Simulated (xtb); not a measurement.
xtb input (GFN2-xTB):

```bash
xtb mol.xyz --gfn 2 --ohess tight --chrg 0 --uhf 2
```
mol.xyz:
```
5

Si     0.02034907    -0.12535463     0.01672772
Cl     1.66034711     0.96589442     0.02746903
Cl    -1.60657458     1.04113603    -0.11039972
H     -0.08272826    -0.92519467     1.26927543
H      0.01357911    -1.03579610    -1.13999615
```

Output:

```
-----------------------------------------------------------
     |                   =====================                   |
     |                           x T B                           |
     |                   =====================                   |
     |                         S. Grimme                         |
     |          Mulliken Center for Theoretical Chemistry        |
     |                    University of Bonn                     |
      -----------------------------------------------------------

   xtb is free software: you can redistribute it and/or modify it under
   the terms of the GNU Lesser General Public License as published by
   the Free Software Foundation, either version 3 of the License, or
   (at your option) any later version.

   xtb is distributed in the hope that it will be useful,
   but WITHOUT ANY WARRANTY; without even the implied warranty of
   MERCHANTABILITY or FITNESS FOR A PARTICULAR PURPOSE.  See the
   GNU Lesser General Public License for more details.

   Cite this work as:
   * C. Bannwarth, E. Caldeweyher, S. Ehlert, A. Hansen, P. Pracht,
     J. Seibert, S. Spicher, S. Grimme, WIREs Comput. Mol. Sci., 2020, 11,
     e01493. DOI: 10.1002/wcms.1493

   for GFN2-xTB:
   * C. Bannwarth, S. Ehlert and S. Grimme., J. Chem. Theory Comput., 2019,
     15, 1652-1671. DOI: 10.1021/acs.jctc.8b01176
   for GFN1-xTB:
   * S. Grimme, C. Bannwarth, P. Shushkov, J. Chem. Theory Comput., 2017,
     13, 1989-2009. DOI: 10.1021/acs.jctc.7b00118
   for GFN0-xTB:
   * P. Pracht, E. Caldeweyher, S. Ehlert, S. Grimme, ChemRxiv, 2019, preprint.
     DOI: 10.26434/chemrxiv.8326202.v1
   for GFN-FF:
   * S. Spicher and S. Grimme, Angew. Chem. Int. Ed., 2020, 59, 15665-15673.
     DOI: 10.1002/anie.202004239

   for ALPB and GBSA implicit solvation:
   * S. Ehlert, M. Stahn, S. Spicher, S. Grimme, J. Chem. Theory Comput.,
     2021, 17, 4250-4261. DOI: 10.1021/acs.jctc.1c00471

   for ddCOSMO and CPCM-X implicit solvation:
   * M. Stahn, S. Ehlert, S. Grimme, J. Phys. Chem. A,
     2023, XX, XXXX-XXXX. DOI: 10.1021/acs.jpca.3c04382

   for DFT-D4:
   * E. Caldeweyher, C. Bannwarth and S. Grimme, J. Chem. Phys., 2017,
     147, 034112. DOI: 10.1063/1.4993215
   * E. Caldeweyher, S. Ehlert, A. Hansen, H. Neugebauer, S. Spicher,
     C. Bannwarth and S. Grimme, J. Chem. Phys., 2019, 150, 154122.
     DOI: 10.1063/1.5090222
   * E. Caldeweyher, J.-M. Mewes, S. Ehlert and S. Grimme, Phys. Chem. Chem. Phys.
     2020, 22, 8499-8512. DOI: 10.1039/D0CP00502A

   for sTDA-xTB:
   * S. Grimme and C. Bannwarth, J. Chem. Phys., 2016, 145, 054103.
     DOI: 10.1063/1.4959605

   in the mass-spec context:
   * V. Asgeirsson, C. Bauer and S. Grimme, Chem. Sci., 2017, 8, 4879.
[...]
   full:       -6.135       0.338       2.651      -0.430       0.685       3.484

           -------------------------------------------------
          |                Geometry Summary                 |
           -------------------------------------------------

      molecular mass/u    :      101.0072554
   center of mass at/Å    :       -0.0135341      -0.1716141       0.1819594
  moments of inertia/u·Å² :        0.8118449E+01   0.3363696E+03   0.3426653E+03
rotational constants/cm⁻¹ :        0.2076460E+01   0.5011640E-01   0.4919563E-01

 * 2 selected distances

     #   Z          #   Z                                           value/Å
     1  14 Si       4   1 H                                       1.5008676 (max)
     1  14 Si       5   1 H                                       1.4498240 (min)

 * 1 distinct bonds (by element types)

   Z      Z             #   av. dist./Å        max./Å        min./Å
   1 H   14 Si          2     1.4753458     1.5008676     1.4498240

           -------------------------------------------------
          |               Frequency Printout                |
           -------------------------------------------------
 projected vibrational frequencies (cm⁻¹)
eigval :       -0.00    -0.00    -0.00    -0.00    -0.00     0.00
eigval :      136.83   139.50   156.21   226.02   484.04   725.67
eigval :      766.61  1835.95  2342.12
 reduced masses (amu)
   1: 32.21   2: 27.11   3: 32.19   4: 32.70   5: 34.94   6: 24.43   7: 27.82   8: 13.03
   9: 30.93  10: 33.57  11:  4.85  12:  2.49  13:  2.98  14:  1.85  15:  1.91
 IR intensities (km·mol⁻¹)
   1:  0.10   2:  0.90   3:  0.38   4:  0.11   5:  0.06   6:  0.80   7:  3.55   8:  7.31
   9:  4.12  10:  6.83  11: 30.31  12: 30.78  13:334.43  14: 29.99  15:139.60
 Raman intensities (Ä⁴*amu⁻¹)
   1:  0.00   2:  0.00   3:  0.00   4:  0.00   5:  0.00   6:  0.00   7:  0.00   8:  0.00
   9:  0.00  10:  0.00  11:  0.00  12:  0.00  13:  0.00  14:  0.00  15:  0.00
Molecule has the following symmetry elements: (sigma)
It seems to be the Cs point group
 output can be read by thermo (or use thermo option).
 writing <g98.out> molden fake output.
 recommended (thermochemical) frequency scaling factor: 1.0
           -------------------------------------------------
          |             Thermodynamic Functions             |
           -------------------------------------------------

cs  symmetry found (for desy threshold:  0.10E+00) used in thermo

          ...................................................
          :                      SETUP                      :
          :.................................................:
          :  # frequencies                           9      :
          :  # imaginary freq.                       0      :
          :  linear?                             false      :
          :  only rotor calc.                    false      :
          :  symmetry                               cs      :
          :  rotational number                       1      :
          :  scaling factor                  1.0000000      :
          :  rotor cutoff                   50.0000000 cm⁻¹ :
          :  imag. cutoff                  -20.0000000 cm⁻¹ :
          :.................................................:

    mode    ω/cm⁻¹     T·S(HO)/kcal·mol⁻¹    T·S(FR)/kcal·mol⁻¹   T·S(vib)
   ------------------------------------------------------------------------
       1    136.83    -0.84906 ( 98.25%)    -0.75816 (  1.75%)    -0.84747
       2    139.50    -0.83800 ( 98.38%)    -0.75243 (  1.62%)    -0.83661
       3    156.21    -0.77376 ( 98.96%)    -0.71894 (  1.04%)    -0.77319
       4    226.02    -0.56955 ( 99.76%)    -0.60954 (  0.24%)    -0.56965
   ------------------------------------------------------------------------

   temp. (K)  partition function   enthalpy   heat capacity  entropy
                                   cal/mol     cal/K/mol   cal/K/mol   J/K/mol
 298.15  VIB   14.1                 1826.617     10.284     11.368
         ROT  0.739E+05              888.752      2.981     25.259
         INT  0.104E+07             2715.369     13.265     36.627
         TR   0.982E+27             1481.254      4.968     39.730
         TOT                        4196.6233    18.2333    76.3572   319.4784

       T/K    H(0)-H(T)+PV         H(T)/Eh          T*S/Eh         G(T)/Eh
   ------------------------------------------------------------------------
    298.15    0.668774E-02    0.222088E-01    0.362798E-01   -0.140710E-01
   ------------------------------------------------------------------------

         :::::::::::::::::::::::::::::::::::::::::::::::::::::
         ::                  THERMODYNAMIC                  ::
         :::::::::::::::::::::::::::::::::::::::::::::::::::::
         :: total free energy         -11.790637036839 Eh   ::
         ::.................................................::
         :: total energy              -11.776566068827 Eh   ::
         :: zero point energy           0.015521037636 Eh   ::
         :: G(RRHO) w/o ZPVE           -0.029592005648 Eh   ::
         :: G(RRHO) contrib.           -0.014070968011 Eh   ::
         :::::::::::::::::::::::::::::::::::::::::::::::::::::

optimized geometry written to: xtbopt.xyz

           -------------------------------------------------
          | TOTAL ENERGY              -11.776566068827 Eh   |
          | TOTAL ENTHALPY            -11.754357286272 Eh   |
          | TOTAL FREE ENERGY         -11.790637036839 Eh   |
          | GRADIENT NORM               0.000155682300 Eh/α |
          | HOMO-LUMO GAP               3.382150372526 eV   |
           -------------------------------------------------

------------------------------------------------------------------------
------------------------------------------------------------------------
 total:
 SCF:
Note: The following floating-point exceptions are signalling: IEEE_UNDERFLOW_FLAG IEEE_DENORMAL
normal termination of xtb
 ANC optimizer:
 analytical hessian:
```
